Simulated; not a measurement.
Polarisability of neutral hassium, [Rn] 5f14 6d6 7s2, at imaginary frequency. Calculated with a radial shooting solver on a logarithmic mesh with Libxc functionals: scalar-relativistic Kohn-Sham, LB94 model potential, spin-polarised, spherical densities, finite nucleus; open shells are filled with parallel spins first (spin-orbit coupling, left out, can overturn this in heavy ions); Fermi nuclear charge, rms radius 5.97 fm (estimated from 0.836 A^(1/3) + 0.57 fm). Response by self-consistent Sternheimer equations with the Hartree and adiabatic LDA kernel, the relativistic mass of each level held fixed and spin-orbit coupling left out.

w (hartree)  alpha1(iw) (bohr^3)
0.00266                    38.68
0.0143                     38.60
0.0360                     38.22
0.0697                     37.04
0.118                      34.47
0.186                      30.19
0.280                      24.56
0.413                      18.57
0.605                      13.12
0.892                      8.682
1.35                       5.348
2.12                       3.013
3.59                       1.492
6.94                      0.5835
17.5                      0.1328

Static values: alpha1 = 38.68 bohr^3 (5.731 angstrom^3; uncoupled 81.27). C6 = 469.1, triple-dipole C9 = 12410 atomic units. One-pole (London) frequency 4 C6 / (3 alpha1^2) = 0.418 hartree, against 0.359 for minus the highest occupied eigenvalue. Recommended static value: 36 bohr^3 (Schwerdtfeger and Nagle, 2023 table).

Run time: the run behind this needed 3.1 s of wall time on one thread (processor not recorded).
